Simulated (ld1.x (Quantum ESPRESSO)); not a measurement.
**What one change does to a pseudopotential (Pu, TM)**

Pu (Z = 94), norm-conserving Troullier–Martins (Kleinman–Bylander form), made with ld1.x (Quantum ESPRESSO) 7.5 (LDA (PZ), non-relativistic). Core [Rn], reference 5f6 6d0 7s2 7p0. Waves: 7s (bound): rc 3.15 bohr; 6d (bound, empty): rc 3.55 bohr; 5f (bound): rc 1.20 bohr; 7p (bound, empty): rc 3.45 bohr. Local part: the p channel. Core correction: Bessel-smoothed model core, default radius (core density twice the valence density).

All-electron outer shells of the reference configuration (LDA (PZ), non-relativistic, ld1.x):

| shell | level (eV) | outermost node (bohr) | outermost maximum (bohr) |
| --- | --- | --- | --- |
| 6s | -35.16 | 0.86 | 1.50 |
| 6p | -21.12 | 0.90 | 1.64 |
| 5f | -8.37 | 0.41 | 0.95 |
| 7s | -3.34 | 1.98 | 4.08 |
| 6d | -2.86 | 1.03 | 2.33 |
| 7p | -1.39 | 2.30 | 5.24 |

Change: wave 6d (bound): rc 3.55 bohr becomes 6d (bound): rc 4.20 bohr.

Cutoffs: the cutoffs (Ry, on a coarse ladder) from which the occupation-weighted sum of valence levels, in a spherical-Bessel basis at the reference potential, stays within 10 and 1 mRy of its value at 400 Ry; they do not see the model core or the augmentation charge, which bear on the density cutoff. Errors are all-electron minus pseudo energies relative to the spin-unpolarised reference configuration.

How do hardness, ghosts and transferability respond?

The potential gets neither clearly harder nor softer (160 Ry and 180 Ry → 160 Ry and 180 Ry); both files keep a bound ghost (s); the number of tests that count goes from 9 to 8; of the 8 tests that both files solve, the error grows in 0 and shrinks in 2 by more than 15 % and 0.3 meV (median size 55.5 → 53.2 meV).

| quantity | base | changed |
| --- | --- | --- |
| cutoff, loose | 160 Ry | 160 Ry |
| cutoff, tight | 180 Ry | 180 Ry |
| bound ghosts | s | s |
| tests counted (converged, no solver errors) | 9 of 9 | 8 of 9 |
| error for 5f6 6d0 7s1 7p0, meV [ΔE 5.51 eV] | -6.3 | -6.3 |
| error for 5f6 6d0 7s0 7p0, meV [ΔE 15.61 eV] | -67 | -67 |
| error for 5f5 6d0 7s0 7p0, meV [ΔE 43.34 eV] | -2166 | -2166 |
| error for 5f6 6d0.5 7s1.5 7p0, meV [ΔE 0.30 eV] | -13 | -10 |
| error for 5f6 6d1 7s0 7p0, meV [ΔE 5.46 eV] | -44 | -34 |
| error for 5f6 6d0 7s0 7p1, meV [ΔE 8.02 eV] | +39 | +39 |
| error for 5f6 6d0 7s2 7p0 (spin-polarised), meV [ΔE -4.61 eV] | +4385 | +4385 |
| error for 5f6 6d0 7s1 7p0 (spin-polarised), meV [ΔE 0.62 eV] | +4404 | +4404 |

Base: These tests converged, but a pseudo level misses the all-electron one widely, so the file describes the atom poorly there or has found another state: 5f5 6d0 7s0 7p0: 5f by 3.8 eV; 5f4 6d0 7s0 7p0: 5f by 6.9 eV (a node warning on the way). Changed file: Tests not counted: 5f4 6d0 7s0 7p0 (solver errors, printed error -7.6 eV). These tests converged, but a pseudo level misses the all-electron one widely, so the file describes the atom poorly there or has found another state: 5f5 6d0 7s0 7p0: 5f by 3.8 eV (a node warning on the way). A true bound ghost makes a file unfit for plane-wave use even where its test errors are small: the radial tests pick states by their node count and pass the ghost by. Where a test does run into it, the solver fails or the error is huge.

Two timed runs behind this took 2.5 s of wall time each, on one thread (processor not recorded).
